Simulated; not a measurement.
A set of 12 reactions (hydrogenolysis), with CCSD(T)/CBS values in kJ/mol:

```
                                                    reaction      ΔE
           `O=C=C([SiH3])[SiH3]` + H₂ → `O=C=C[SiH3]` + SiH₄    18.1
    `[CH3][Sb]([CH3])[SiH3]` + H₂ → `[CH3][SbH][CH3]` + SiH₄    15.0
                             `C=C=CCF` + H₂ → `C=C=CC` + H–F  -108.8
                           `FC1CCOC1` + H₂ → `C1CCOC1` + H–F   -89.6
            `[CH3][AlH][B](C)F` + H₂ → `C[B](F)[AlH2]` + CH₄   -24.7
                     `[SiH3]C1CB1Cl` + H₂ → `ClB1CC1` + SiH₄    -2.5
`[OH][Al]([F])[CH2][SeH]` + H₂ → H₂Se + `[CH3][Al]([OH])[F]`   -62.1
         `[SiH3]C1[SiH2][Te]1` + H₂ → `C1[SiH2][Te]1` + SiH₄     0.3
                    `B[SiH](C)C#C` + H₂ → `B[SiH2]C` + `C#C`    21.7
     `[OH][SnH]([F])[CH2]Cl` + H₂ → `[F][SnH2][CH2]Cl` + H₂O    10.4
                             `CCCC(C)O` + H₂ → `CCCCC` + H₂O   -90.8
                      `N[SiH]1NP1` + H₂ → `N1[SiH2]P1` + NH₃    44.9
```

Computed with an electronic-structure code on PBE0-D4/def2-TZVP structures; ΔE is electronic, products minus reactants. CCSD(T)/CBS is the MP2 limit (def2-TZVPP, def2-QZVPP) plus CCSD(T) − MP2 in def2-TZVPP, frozen cores. This one scheme is used for every species. DFT in def2-TZVPP. B3LYP here is the variant with VWN-RPA as its local correlation; programs differ in this. def2 core potentials past Kr. For Sb, Se, Sn, Te outer-core shells are correlated without core-valence functions, which leaves a few kJ/mol of doubt a bond. Scalar relativity is left out up to krypton. One conformer a species, not always the lowest. Close contacts that the SMILES don't draw, and that count in the energies: Se···Al 2.74 Å in `[OH][Al]([F])[CH2][SeH]`.

Problem. Give the mean, mean absolute and largest difference (level minus CCSD(T)/CBS, kJ/mol) for: r2SCAN-D4, B3LYP-D4, ωB97X-V, ωB97M-V, B2PLYP, PBE, r2SCAN, HF/def2-TZVPP, MP2/def2-TZVPP, SCS-MP2/def2-TZVPP, CCSD(T)/def2-TZVPP, MP2/def2-QZVPP, SCS-MP2/def2-QZVPP, CCSD/CBS(def2). (Best estimate.)

Solution. The calculation gave: 
```
             level   mean  mean absolute  largest
         r2SCAN-D4    4.0            4.7     16.2
          B3LYP-D4    0.0            4.9     12.6
           ωB97X-V   -1.1            7.0     14.9
           ωB97M-V   -0.4            5.2     12.3
            B2PLYP   -4.3            6.6    -12.7
               PBE   -2.0            6.6    -12.4
            r2SCAN    2.5            4.8     15.9
     HF/def2-TZVPP  -19.5           21.1    -37.4
    MP2/def2-TZVPP    2.9            4.0      7.7
SCS-MP2/def2-TZVPP   -1.3            2.3     -9.2
CCSD(T)/def2-TZVPP   -2.1            3.6     -8.3
    MP2/def2-QZVPP    4.1            6.0      9.9
SCS-MP2/def2-QZVPP   -0.2            1.6     -4.8
    CCSD/CBS(def2)   -4.7            4.7     -6.9
```

The largest T1 diagnostic in the set is 0.016, for `O=C=C[SiH3]` (customary mark 0.02).

CCSD(T)/CBS is a level of theory with its own doubt, and the functionals carry their triple-zeta basis error, so these figures describe this set and don't rank the functionals.

Wall-clock times of runs on species here (2 to 18 atoms): PBE0-D4/def2-TZVPP single point (32 runs), 0.05 to 6.5 s each on 2 to 4 threads, plus one NVIDIA H100 GPU for 2 of the runs; r2SCAN-D4/def2-TZVPP single point (32 runs), 0.2 to 11 s each on 2 to 4 threads, plus one NVIDIA H100 GPU for 2 of the runs; B97M-V/def2-TZVPP single point (27 runs), 0.15 to 20 s each on 2 to 4 threads, plus one NVIDIA H100 GPU for 2 of the runs; wB97M-V/def2-TZVPP single point (32 runs), 0.15 to 25 s each on 2 to 4 threads, plus one NVIDIA H100 GPU for 2 of the runs; PBE0-D4/def2-TZVP relaxation (32 runs), 0.15 s to 3.7 min each on 2 to 4 threads, plus one NVIDIA H100 GPU for 2 of the runs; PBE0-D4/def2-TZVP vibrational analysis (25 runs), 0.15 s to 6.4 min each on 2 to 4 threads. They ran on various AMD EPYC, Arm Neoverse and Intel Xeon processors (where recorded). Some hosts and some GPUs were shared, and the program was a development build.
